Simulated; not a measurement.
The numbers below are computed, except where a source is named.
Species: Pa II. Configuration: [Rn] 5f2 7s2.

Level of theory: Dirac Kohn-Sham, LDA (Slater exchange, Perdew-Wang correlation), spin-unpolarised, spherical densities, point nucleus; open shells fill j = l - 1/2 first (a radial shooting solver on a logarithmic mesh with Libxc functionals).

Energy parts (eV):
total: -742545.53
kinetic: 905637.51
electron-nucleus: -1912829.50
Hartree: 277028.18
exchange-correlation: -12381.71

Orbitals (lengths in bohr, moments of r in powers of bohr; <r^-3> diverges for s and p1/2; r(max) is where P^2 peaks):
orbital  occ.  eigenvalue (eV)    r(max)   <r^-3>       <r^4>  small-component weight
1s1/2       2        -112717.1  0.008278        -   2.075e-07                1.24e-01
2s1/2       2        -20969.80   0.04936        -  0.00002833                2.92e-02
2p1/2       2        -20214.40   0.03532        -  0.00001627                2.93e-02
2p3/2       4        -16590.56   0.04414    33930  0.00003019                2.49e-02
3s1/2       2        -5277.271    0.1393        -    0.001010                1.00e-02
3p1/2       2        -4934.227    0.1290        -   0.0008583                9.96e-03
3p3/2       4        -4101.812    0.1466     8372    0.001347                8.66e-03
3d3/2       4        -3556.168    0.1127     1489   0.0008553                8.55e-03
3d5/2       6        -3386.269    0.1174     1153   0.0009737                8.23e-03
4s1/2       2        -1338.519    0.3102        -     0.02067                3.62e-03
4p1/2       2        -1184.717    0.3062        -     0.02112                3.52e-03
4p3/2       4        -968.6744    0.3406     2193     0.03194                3.01e-03
4d3/2       4        -722.9823    0.3285    365.0     0.03379                2.80e-03
4d5/2       6        -683.1461    0.3384    275.1     0.03792                2.68e-03
4f5/2       6        -360.2148    0.2884    67.26     0.04153                2.34e-03
4f7/2       8        -349.9448    0.2927    63.04     0.04393                2.29e-03
5s1/2       2        -300.3704    0.6468        -      0.3810                1.15e-03
5p1/2       2        -241.1706    0.6665        -      0.4622                1.06e-03
5p3/2       4        -190.5791    0.7390    511.3      0.7082                8.84e-04
5d3/2       4        -104.1790    0.8029    69.40       1.241                6.93e-04
5d5/2       6         -96.7401    0.8272    51.55       1.412                6.55e-04
5f5/2       2          -9.8537     1.105    5.010       20.31                2.66e-04
5f7/2       0          -9.1363     1.128    4.541       23.65                2.53e-04
6s1/2       2         -52.8486     1.384        -       9.269                2.78e-04
6p1/2       2         -35.8650     1.513        -       15.20                2.21e-04
6p3/2       4         -27.5351     1.708    81.16       25.77                1.72e-04
6d3/2       0          -9.1447     2.333    5.638       151.3                7.47e-05
6d5/2       0          -8.5557     2.435    4.032       179.5                6.82e-05
6f5/2       0          -1.2188     7.790  0.07322       24310                6.58e-06
6f7/2       0          -1.2080     7.898  0.07377       25480                6.70e-06
7s1/2       2          -9.9363     3.354        -       352.3                4.61e-05
7p1/2       0          -6.5818     4.010        -       748.3                3.17e-05
7p3/2       0          -5.5585     4.519    10.40        1151                2.63e-05

The highest occupied level is 5f5/2 at -9.854 eV. For comparison, the ionisation energy in NIST's Atomic Spectra Database is 11.9 eV (semi-empirical). In exact Kohn-Sham theory the highest level is minus the ionisation energy, but local and semilocal functionals leave it too shallow, through self-interaction and a potential that decays too fast; potentials with the right tail come closer. The density falls to 0.001 e/bohr^3 at r = 5.02 bohr. Summed over all electrons, <r^2> = 84.88 bohr^2, which gives a Langevin (diamagnetic) susceptibility term of -67.2 x 10^-6 cm^3/mol.

Beside tabulated values, note that spin-unpolarised runs miss the spin-polarisation part of the exchange energy of open shells.

Cost: the calculation behind this needed 0.32 s of wall time on one thread (processor not recorded).
